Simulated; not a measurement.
`[SiH3]OB(S)Cl` + HCl → `[SiH3]OB(Cl)Cl` + H₂S at 400 K and 1 bar (ligand exchange at a B–S bond).

Calculated with an electronic-structure code (gas phase, PBE0-D4/def2-TZVP geometries, no zero-point term in ΔE). CCSD(T)/CBS adds triple-zeta CCSD(T) − MP2 to the extrapolated MP2 energy (def2 sets, frozen cores). This one scheme is used for every species. Each species was taken in one conformer, which may not be the lowest.

```json
{"species": "`[SiH3]OB(S)Cl`", "CCSD(T)/CBS energy (Eh)": "-1249.16418", "H − E (kJ/mol)": "153.5", "S (J/(mol·K))": "411.1"}
{"species": "HCl", "CCSD(T)/CBS energy (Eh)": "-460.38127", "H − E (kJ/mol)": "29.6", "S (J/(mol·K))": "195.4"}
{"species": "`[SiH3]OB(Cl)Cl`", "CCSD(T)/CBS energy (Eh)": "-1310.57934", "H − E (kJ/mol)": "128.2", "S (J/(mol·K))": "388.2"}
{"species": "H₂S", "CCSD(T)/CBS energy (Eh)": "-398.97279", "H − E (kJ/mol)": "53.4", "S (J/(mol·K))": "215.9"}
```

H − E and S are ideal-gas, rigid-rotor, harmonic terms from PBE0-D4/def2-TZVP, for one conformer and one mirror image of each species. 1 Eh = 2625.50 kJ/mol, R = 8.31446 J/(mol·K).

Question: By hand: ΔE, ΔH, ΔS and ΔG.

Answer: ΔE = (-1310.57934) + (-398.97279) − (-1249.16418) − (-460.38127) = -0.00668 Eh = -17.5 kJ/mol. Δ(H − E) = 128.2 + 53.4 − 153.5 − 29.6 = -1.5, so ΔH = -19.0 kJ/mol. ΔS = 388.2 + 215.9 − 411.1 − 195.4 = -2.4 J/(mol·K). ΔG = -19.0 − 400 × (-2.4)/1000 = -18.0 kJ/mol.

Question: By hand: the equilibrium constant, and the temperature at which ΔG would vanish if ΔH and ΔS stayed fixed.

Answer: log₁₀ K = −ΔG/(RT ln 10) = 2.4. ΔG = 0 at ΔH/ΔS = 7917 K, far beyond where these terms or the molecules hold.

The number of gas molecules stays the same, so ΔS is small and ΔH decides. A doubt of 5 kJ/mol in ΔE shifts log₁₀ K by 0.7 here. Other conformers and mirror images would add mixing entropy, several J/(mol·K) or more a flexible species. Modes under 60 cm⁻¹, often nearly free rotors, make the harmonic entropy too high. These are equilibria of isolated gas molecules and say nothing of rates. Largest T1 diagnostic: 0.012 (customary marks: 0.02 for closed shells, 0.045 for open ones).

Wall times of runs on species here (2 to 9 atoms): PBE0-D4/def2-TZVP relaxation (4 runs), 0.6 to 78 s each; PBE0-D4/def2-TZVP vibrational analysis (4 runs), 1.5 s to 2.2 min each. They ran on 2 to 4 threads of Arm Neoverse V1 or Arm Neoverse V2 (where recorded). Some hosts were shared, so the times are rough. The program was a development build.
